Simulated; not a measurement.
Consider the ligand exchange at the Sn–C bond: `N=[CH][SnH3]` + `CCN` → `CC[NH][SnH3]` + `C=N`.

Gas-phase electronic energies from the program, PBE0-D4/def2-TZVP geometries. CBS: MP2 limit from def2 TZ/QZ plus the TZ coupled-cluster correction, frozen cores. This one scheme is used for every species. Elements past krypton have def2 core potentials. For Sn outer-core shells are correlated without core-valence functions, which leaves a few kJ/mol of doubt a bond. One conformer a species, not always the lowest.

`N=[CH][SnH3]`:

```xyz
8

N     1.415   -0.446    1.069
C     0.581   -0.736    0.164
Sn   -0.869    0.752   -0.420
H     2.050   -1.225    1.263
H     0.566   -1.717   -0.335
H    -0.599    2.160    0.492
H    -2.441    0.142   -0.143
H    -0.704    1.070   -2.091
```

`CCN`:

```xyz
10

C     0.110   -0.415   -0.983
C     0.304    0.548    0.178
N    -0.413    0.218    1.399
H     0.679   -0.101   -1.863
H    -0.944   -0.475   -1.270
H     0.440   -1.423   -0.714
H     0.001    1.555   -0.125
H     1.369    0.618    0.425
H    -0.138   -0.699    1.732
H    -1.409    0.173    1.221
```

`CC[NH][SnH3]`:

Z-matrix (Å, degrees):
```
C
C 1 1.517
H 1 1.093 2 111.1
H 1 1.092 2 110.5 3 -120.9
H 1 1.094 2 110.7 3 119.6
N 2 1.454 1 111.1 3 178.4
H 2 1.103 1 109.0 3 -55.9
H 2 1.096 1 109.0 3 59.4
Sn 6 2.028 2 118.5 1 -170.3
H 6 1.013 2 110.5 1 57.7
H 9 1.706 6 105.8 2 64.3
H 9 1.718 6 112.2 2 -54.9
H 9 1.705 6 106.4 2 -176.0
```

`C=N`:

Cartesian coordinates in Å:
```
C 0.082 -0.082 0.372
N 0.385 0.349 -0.773
H -0.900 -0.479 0.654
H 0.841 -0.067 1.158
H -0.408 0.280 -1.411
```

| species | CCSD(T)/def2-SVP energy (Eh) |
| --- | --- |
| `N=[CH][SnH3]` | -308.90344 |
| `CCN` | -134.67927 |
| `CC[NH][SnH3]` | -349.29595 |
| `C=N` | -94.29403 |

Question: Work out ΔE.

Answer: ΔE = (-349.29595) + (-94.29403) − (-308.90344) − (-134.67927) = -0.00727 Eh = -0.20 eV. CCSD(T)/CBS gives -0.21 eV.

Question: What do rigid-rotor, harmonic-oscillator terms from PBE0-D4/def2-TZVP frequencies (298.15 K, 1 bar) make of the CCSD(T)/CBS value? (Estimate.)

Answer: the program gave: ΔZPE = -0.02 eV, ΔH = -0.23 eV, ΔS = -6 J/(mol·K), ΔG = -0.21 eV.

Largest T1 diagnostic among the species: 0.014.

From BLYP to BHLYP (50 % exact exchange), in def2-TZVPP and without D4, ΔE moves by −0.04 eV. Leaving LDA and LC-ωPBE aside and taking each functional with its dispersion term where it has one, the values, not all of them listed here, spread over 0.08 eV, from B97M-V to PBE-D4. The D4 term adds −0.04 eV with B3LYP and −0.02 eV with PBE0; it sums over pairs of atoms, weighted by their polarisabilities, and B3LYP, whose exchange is more repulsive, gets the larger term.

B3LYP here is the variant with VWN-RPA as its local correlation; programs differ in this.

Wall times of runs on species here (5 to 13 atoms): PBE-D4/def2-TZVPP single point (4 runs), 1.2 to 3.2 s each; PBE0-D4/def2-TZVPP single point (4 runs), 0.8 to 3.5 s each; LC-wPBE/def2-TZVPP single point (2 runs), 2.5 to 3.2 s each; B97M-V/def2-TZVPP single point (4 runs), 3.2 to 12 s each; CCSD(T)/def2-TZVPP single point (4 runs), 2.5 s to 5.7 min each; PBE0-D4/def2-TZVP vibrational analysis (4 runs), 11 s to 3.5 min each. They ran on 2 to 4 threads of Arm Neoverse V1 or Arm Neoverse V2 (where recorded). Some hosts were shared with other jobs. The program was a development build.
